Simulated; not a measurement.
Correlation energies from several functionals, in hartree. Species: Re+ [Xe] 4f14 5d5 6s1; Xe3+ [Kr] 4d10 5s2 5p3; No [Rn] 5f14 7s2; Se4+ [Ar] 3d10 4s2; H 1s1. All-electron calculation, non-relativistic Kohn-Sham, PBE, spin-polarised, spherical densities, point nucleus. Program: a radial shooting solver on a logarithmic mesh with Libxc functionals. Every spin shell is full or empty, so the densities are truly spherical. Functionals are evaluated on that one density, not self-consistently.

functional      Re+     Xe3+       No     Se4+           H
PW92        -7.6098  -5.0070  -10.973  -2.8619   -0.021956
VWN5        -7.6421  -5.0292  -11.016  -2.8753   -0.021915
Wigner      -3.8553  -2.6783  -5.5276  -1.6153           0
PBE         -4.4457  -2.7869  -6.6148  -1.4946  -0.0057073
PBEsol      -4.9838  -3.1530  -7.3622  -1.7127  -0.0076592
OP (B88)    -3.8562  -2.5475  -5.5653  -1.4628           0
TPSS        -4.4381  -2.7874  -6.6121  -1.4987           0
revTPSS     -4.4752  -2.8184  -6.6612  -1.5194           0
SCAN        -4.4949  -2.7831  -6.6891  -1.5050           0
r2SCAN      -4.5111  -2.8008  -6.6953  -1.5162           0

Time and hardware: 5 timed runs behind this needed 0.12 to 0.53 s of wall time each (median 0.32 s), on one thread (processor not recorded).
